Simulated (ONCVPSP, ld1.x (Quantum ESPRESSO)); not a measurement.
# Pseudopotentials across the periodic table

Generated with ld1.x 7.5 (TM, RRKJ, ultrasoft, PAW), atompaw 4.2 or ONCVPSP 4.0.1. The cutoff is in Ry: for ld1.x and atompaw files where the sum of valence levels is converged to 10 mRy in a Bessel basis, for ONCV files where the hardest occupied wave has 1 mHa per electron of residual kinetic energy. The error is the largest all-electron minus pseudo excitation energy over each file’s own four to seven test configurations (ionisations up to +4, promotions, holes and added fractions of an electron), all of which were solved. The labels leave out finer settings (local radius, basis sizes, second energies), which also bear on the numbers. Spin-polarised tests are not counted. The rows are a selection from randomly drawn settings: files with unsolved tests, undetermined cutoffs or missed reference levels are left out.

```csv
element,potential,cutoff (Ry),largest error (meV),bound ghosts
Be,"ONCV, LDA (Perdew-Zunger), scalar-relativistic, rc 1.75/4.00 (sp), local smoothed, core correction yes, reference 2s1.75 2p0.25, qcut 4.6/3.5, projectors 1/2",13,+23,none
Ti,"ONCV, LDA (Perdew-Wang 92), scalar-relativistic, rc 1.85/1.60/2.50 (spd), local smoothed, core correction yes, reference 3s2 3p6 3d2 4s1.5 4p0.5, qcut 8.3/10.5/7.4, projectors 3/3/2",38,+55,none
Pd,"ONCV, PBEsol, scalar-relativistic, rc 1.50/1.40/1.60 (spd), local smoothed, core correction no, reference 4s2 4p6 4d9.5, qcut 9.5/9.9/9.9, projectors 2/2/2",71,+1.4,none
Lu,"TM, LDA (PZ), scalar-relativistic, rc 2.05/2.15/2.85 (spd), local p, core correction yes, reference 5s2 5p6 5d0 6s0 6p0",25,+396,none
Pb,"TM, LDA (PZ), non-relativistic, rc 2.35/2.65 (sp), local smoothed, core correction no, reference 6s2 6p2",15,+342,none
At,"ONCV, LDA (Perdew-Wang 92), scalar-relativistic, rc 1.50/1.60/1.05 (spd), local smoothed, core correction yes, reference 5s2 5p6 5d10 6s2 6p5, qcut 10.4/10/8.6, projectors 2/2/2",67,-297,none
```

Problem. Fill in the row for Ag: PAW, PBEsol, scalar-relativistic, rc 2.35/3.25/1.70 (spd), local smoothed, core correction yes, reference 4d10 5s0 5p1.

Solution. cutoff 40 Ry, largest error -1058 meV, bound ghosts: none.

Problem. Fill in the row for Sn: PAW, PW91, non-relativistic, rc 2.15/3.15 (sp), local smoothed, core correction yes, reference 5s2 5p1.75.

Solution. cutoff 8 Ry, largest error -323 meV, bound ghosts: none.

Cost: 8 timed runs behind this took 1.5 to 3.8 s of wall time each (median 2.9 s), on one thread (processor not recorded).
